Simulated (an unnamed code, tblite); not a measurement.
Species of one formula, C12H34P4Ru (singlet), each relaxed with PBE-D4/def2-SVP in the unnamed code.

In the def2 sets Ru takes a core potential, while STO-3G treats all electrons; there is no spin–orbit coupling. The xTB rows come from tblite. HSE06 is defined as in plane-wave codes, on full-range PBE exchange. Correlated methods freeze 32 core orbitals; core or outer-core shells of Ru are correlated, in sets that lack core-valence functions. Single mean-field runs in def2-SVP, def2-TZVP are fitted with def2-universal-jkfit.

Other spin states weren't relaxed.

A: trans-RuMe2(dmpm)2 (C12H34P4Ru)

B: trans-RuH2(dmpe)2 (C₁₂H₃₄P₄Ru)

C: cis-RuH2(dmpe)2 (C₁₂H₃₄P₄Ru)

Estimate which lies lowest at each level, and how far above it the others are (kcal/mol).


```
              level     A    B    C
           GFN1-xTB  63.1  0.0  4.0
           GFN2-xTB  89.0  0.0  0.6
          HF/STO-3G  19.6  0.0  0.0
       HF/def2-TZVP  45.8  0.0  2.4
    PBE-D4/def2-SVP  48.3  1.9  0.0
   PBE-D4/def2-TZVP  43.2  1.7  0.0
r2SCAN-D4/def2-TZVP  45.9  1.4  0.0
   PBE0-D4/def2-SVP  50.2  1.3  0.0
  PBE0-D4/def2-TZVP  46.1  0.9  0.0
 HSE06-D4/def2-TZVP  46.0  1.0  0.0
      MP2/def2-TZVP  51.5  4.1  0.0
```
Point groups (tolerance 0.1 Å): A not assigned, B D2, C C2. B and C have the same bonds, so they are conformers or stereoisomers. From def2-SVP to def2-TZVP the PBE0 values move by up to 4.1 kcal/mol, so results in the small set are rough.

Run times: 30 timed runs behind this (inputs of 51 atoms), on 1 to 4 threads of AMD EPYC 7R13, plus one NVIDIA H100 GPU for 24 of the runs. For example: MP2/def2-TZVP single point in the unnamed code (3 runs), 7.5 to 13 s each on one NVIDIA H100 GPU, with 4 threads. The hosts and some GPUs were shared, and the unnamed code was a development build.
